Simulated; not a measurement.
Q: Species: Cf2+. Configuration: [Rn] 5f10 (the NIST ground configuration). Method: Dirac Kohn-Sham, Slater X-alpha with alpha = 1.016, spin-unpolarised, spherical densities, point nucleus; open shells are shared between the two j in proportion to 2j + 1; computed with a radial shooting solver on a logarithmic mesh with Libxc functionals.

Spin-orbit splittings of the eigenvalues, e(l+1/2) - e(l-1/2), with zeta = 2 splitting/(2l+1) and mean radii in bohr:

shell  occ.  splitting (eV)  zeta (eV)  <r> j=l-1/2  <r> j=l+1/2
2p        6            5325       3550      0.04083      0.05193
3p        6            1251      834.3       0.1243       0.1442
3d       10           244.8      97.93       0.1237       0.1294
4p        6           338.6      225.7       0.2838       0.3217
4d       10           61.09      24.44       0.3154       0.3264
4f       14           16.94      4.839       0.3093       0.3145
5p        6           86.79      57.86       0.6026       0.6828
5d       10           13.00      5.201       0.7476       0.7751
5f       10               ?          ?        1.092        1.125
6p        6           14.02      9.347        1.420        1.666

Estimate the 5f splitting.

A: 1.835 eV (zeta = 0.5242 eV).

Timing: the run behind this took 0.27 s (wall time) on one thread (processor not recorded).
